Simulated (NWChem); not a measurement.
System: CH7AlO; SMILES of its parts CO.[AlH3]

Input file for NWChem:

```
start job
memory heap 200 mb stack 900 mb global 1100 mb
geometry units angstroms noautosym nocenter noautoz
  Al    -0.073851    -1.288287    -0.059769
  H     -0.710652    -1.130270    -1.526784
  H      1.377506    -1.962430     0.028895
  H     -1.099416    -1.430950     1.158616
  C     -0.338858     1.717751     0.013350
  O      0.563011     0.607503     0.235076
  H      0.129873     2.640154     0.365208
  H     -1.226337     1.502569     0.608175
  H     -0.608026     1.791461    -1.044065
  H      1.406463     0.756785    -0.223613
end
basis spherical
  Al library def2-svpd
  H library def2-svpd
  C library def2-svpd
  O library def2-svpd
end
dft
  xc slater vwn_5
  iterations 150
end
property
  response 1 0.0
end
task dft property
```

Structure relaxed at the B3LYP/6-31G* (spherical d) level.

Static field.

Give the results of this calculation. (LDA (Slater exchange, VWN5)/def2-SVPD.) Quantities: isotropic polarisability (bohr³); anisotropy (bohr³).


```
Item                              Result
--------------------------------  ------
isotropic polarisability (bohr³)    57.4
anisotropy (bohr³)                   7.5
```
